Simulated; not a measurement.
Pd II, configuration [Kr] 4d9.

Method: scalar-relativistic Kohn-Sham, r2SCAN, spin-polarised, spherical densities, finite nucleus; open shells are filled with parallel spins first (spin-orbit coupling, left out, can overturn this in heavy ions); meta-GGA in the generalised Kohn-Sham scheme; Fermi nuclear charge, rms radius 4.5318 fm; computed with a radial shooting solver on a logarithmic mesh with Libxc functionals.

Energy parts (hartree):
total: -5046.17055
kinetic: 5234.20654
electron-nucleus: -12175.63379
Hartree: 2039.36238
exchange-correlation: -144.10568

Orbitals (lengths in bohr, moments of r in powers of bohr; <r^-3> diverges for s and p1/2; r(max) is where P^2 peaks):
| orbital | occ. | eigenvalue (hartree) | <r^2> | <r^-3> | <r> | r(max) |
|---|---|---|---|---|---|---|
| 1s up | 1 | -890.2693 | 0.001372 | - | 0.03186 | 0.02066 |
| 1s down | 1 | -890.2694 | 0.001372 | - | 0.03186 | 0.02066 |
| 2s up | 1 | -130.8398 | 0.02255 | - | 0.1383 | 0.1167 |
| 2s down | 1 | -130.8309 | 0.02254 | - | 0.1383 | 0.1167 |
| 2p up | 3 | -117.2430 | 0.01778 | 3505 | 0.1206 | 0.09342 |
| 2p down | 3 | -117.2364 | 0.01777 | 3505 | 0.1206 | 0.09342 |
| 3s up | 1 | -24.13819 | 0.1638 | - | 0.3784 | 0.3412 |
| 3s down | 1 | -24.13606 | 0.1638 | - | 0.3784 | 0.3413 |
| 3p up | 3 | -19.63199 | 0.1661 | 620.5 | 0.3781 | 0.3347 |
| 3p down | 3 | -19.62889 | 0.1661 | 620.2 | 0.3781 | 0.3347 |
| 3d up | 5 | -12.49396 | 0.1526 | 84.03 | 0.3576 | 0.2830 |
| 3d down | 5 | -12.48728 | 0.1526 | 84.01 | 0.3576 | 0.2830 |
| 4s up | 1 | -3.65555 | 1.022 | - | 0.9496 | 0.8537 |
| 4s down | 1 | -3.62290 | 1.020 | - | 0.9488 | 0.8528 |
| 4p up | 3 | -2.36903 | 1.249 | 97.21 | 1.044 | 0.9117 |
| 4p down | 3 | -2.33467 | 1.248 | 97.54 | 1.043 | 0.9106 |
| 4d up | 5 | -0.55573 | 2.542 | 7.496 | 1.444 | 1.087 |
| 4d down | 4 | -0.52304 | 2.607 | 7.426 | 1.459 | 1.088 |

The highest occupied level is 4d down at -14.233 eV. The spin density at the nucleus is -0.9008 e/bohr^3 (1s 0.0004, 2s -0.5168, 3s 0.4380, 4s -0.8224). The electron density at the nucleus is 1.359e+05 e/bohr^3 (large components only). The density falls to 0.001 e/bohr^3 at r = 3.63 bohr. For comparison, the ionisation energy in NIST's Atomic Spectra Database is 19.4 eV (semi-empirical). In exact Kohn-Sham theory the highest level is minus the ionisation energy, but local and semilocal functionals leave it too shallow, through self-interaction and a potential that decays too fast; potentials with the right tail come closer. Spin moment in Bohr magnetons: 1.

Cost: the run behind this took 0.17 s on one thread (processor not recorded).
